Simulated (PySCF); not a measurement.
phenol (C6H6O), singlet, geometry from GFN2-xTB. Base run: PySCF with WB97X/STO-3G.

PySCF was given this input:
```python
from pyscf import gto, scf, dft

mol = gto.M(
    atom='''
O     2.25929320   -0.29892068   -0.28712446
C     0.92244864   -0.11050524   -0.11205138
C     0.05727731   -1.12549274   -0.50891663
C    -1.30520280   -0.96955503   -0.34668122
C    -1.81889765    0.19127970    0.20900119
C    -0.95832694    1.20012836    0.60342332
C     0.40838273    1.05388413    0.44525121
H     2.74204289    0.47491188    0.02742443
H     0.47387468   -2.02215763   -0.93948404
H    -1.97160197   -1.76074735   -0.65658382
H    -2.88462060    0.30834032    0.33369615
H    -1.34920352    2.10862118    1.03755651
H     1.08107514    1.84396194    0.75422755
''',
    basis='sto-3g',
    verbose=4,
)

mf = dft.RKS(mol)
mf.xc = 'wb97x'
mf.kernel()
```

Variants of this job, named by their change:

```
change                                     ΔE vs base (µEh)  grid points  electrons on the grid
-----------------------------------------  ----------------  -----------  ---------------------
base                                                    0.0       157640               49.99997
grids.radi_method = gauss_chebyshev                     7.5       153104               49.99997
grids.prune = off                                      -0.3       249152               49.99997
grids.radi_method = mura_knowles                       -0.1       149216               49.99997
grids.atom_grid = (150, 974)                           -2.7      1045024               50.00000
grids.level = 4                                        -3.2       294160               50.00000
grids.atom_grid = (75, 302)                             0.5       187824               49.99997
grids.atom_grid = (30, 110)                            2910        31968               50.00043
grids.prune = dft.gen_grid.sg1_prune                  -77.0        70176               50.00003
grids.prune = dft.gen_grid.treutler_prune               127       136328               49.99997
grids.atom_grid = (99, 590)                            -3.0       418424               50.00000
```
